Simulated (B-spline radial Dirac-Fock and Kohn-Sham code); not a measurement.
Neutral roentgenium: differential elastic cross section for electrons at 61.7 keV

Level of theory: relativistic (Dirac) partial waves in the static field of the Dirac-Fock atom with Furness-McCarthy exchange, without polarisation or absorption potentials; a radial B-spline solver.

```
θ (°)  dσ/dΩ (Å²/sr)  Sherman function
    0            164             0.000
   10          0.203             0.002
   20         0.0229            -0.009
   30        0.00616            -0.020
   40        0.00224             0.021
   50       0.000997             0.134
   60       0.000534             0.251
   70       0.000340             0.252
   80       0.000253             0.085
   90       0.000212            -0.185
  100       0.000195            -0.442
  110       0.000190            -0.612
  120       0.000192            -0.675
  130       0.000198            -0.650
  140       0.000206            -0.564
  150       0.000214            -0.443
  160       0.000220            -0.302
  170       0.000224            -0.153
  180       0.000226             0.000
```

The total elastic cross section is 0.409 Å², the first transport cross section 0.00518 Å² and the second, weighted with (3/2) sin²θ, 0.00977 Å². The mean deflection is ⟨1 − cos θ⟩ = 0.0127, and 0.31 % of the collisions scatter beyond 90°.

On this grid of angles the cross section has a minimum near 110°.

Values without a named source are computed, but for edge energies of neutral atoms, which are taken from tables.
